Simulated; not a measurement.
Reaction (ligand exchange at a B–C bond): `BC([SiH3])BCl` + `OC(F)(F)F` → `FC(F)(F)OBCl` + `BC[SiH3]`

Gas-phase electronic energies from the program, PBE0-D4/def2-TZVP geometries. CBS: MP2 limit from def2 TZ/QZ plus the TZ coupled-cluster correction, frozen cores. Functionals use def2-TZVPP. B3LYP here is the variant with VWN-RPA as its local correlation; programs differ in this. Each species was taken in one conformer, which may not be the lowest.

(1) Is it downhill or uphill in electronic energy at CCSD(T)/CBS, and by how much? (Best estimate.)

(2) What do these levels give: PBE-D4, B3LYP, HF/def2-TZVPP, SCS-MP2/def2-TZVPP, CCSD/def2-TZVPP, CCSD(T)/def2-TZVPP? (Estimate.)

Largest T1 diagnostic among the species: 0.012.

## Answers

(1) The program gave: Downhill: ΔE = -78.4 kJ/mol.

(2) The program gave: PBE-D4 -70.4, B3LYP -92.2, HF/def2-TZVPP -107.1, SCS-MP2/def2-TZVPP -83.7, CCSD/def2-TZVPP -85.0, CCSD(T)/def2-TZVPP -81.2 kJ/mol.

The D4 term adds +6.0 kJ/mol with B3LYP and +3.2 kJ/mol with PBE0; it sums over pairs of atoms, weighted by their polarisabilities, and B3LYP, whose exchange is more repulsive, gets the larger term. In def2-TZVPP, CCSD(T) changes the Hartree–Fock value by +25.9 kJ/mol (the triples alone add +3.8 kJ/mol) and MP2 changes it by +30.7 kJ/mol.

Wall times of runs on species here (6 to 12 atoms): PBE-D4/def2-TZVPP single point (4 runs), 1.4 to 3.8 s each on 2 to 4 threads; PBE0-D4/def2-TZVP vibrational analysis (2 runs), 60 to 96 s each on 2 threads. They ran on AMD EPYC 7R13 or Arm Neoverse V1 (where recorded). Some hosts were shared, so the times are rough. The program was a development build.
